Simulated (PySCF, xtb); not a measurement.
C3H10Si2, SMILES [SiH3][C@H]1C[C@@H]1[SiH3].

Harmonic wavenumbers (cm⁻¹) from xtb with GFN2-xTB at its own minimum, in rising order: 74, 83, 122, 184, 264, 305, 516, 537, 549, 550, 702, 712, 779, 782, 785, 789, 792, 807, 895, 949, 971, 1015, 1065, 1084, 1112, 1243, 1246, 1383, 1479, 2246, 2248, 2250, 2253, 2253, 2256, 3008, 3010, 3066, 3068.

### Question
What does ωB97X-D3(BJ)/def2-SVP in PySCF give at its own minimum? (An estimate is asked for; the answer gives what the named calculation found.)

### Answer
105, 136, 137, 179, 253, 289, 564, 605, 658, 664, 734, 750, 908, 934, 938, 956, 957, 962, 967, 975, 1000, 1003, 1095, 1114, 1134, 1233, 1252, 1381, 1495, 2243, 2244, 2247, 2248, 2249, 2253, 3146, 3160, 3161, 3239. Paired by order, the mean absolute difference is 59 cm⁻¹ and the zero-point energies are 67.8 and 70.9 kcal/mol.
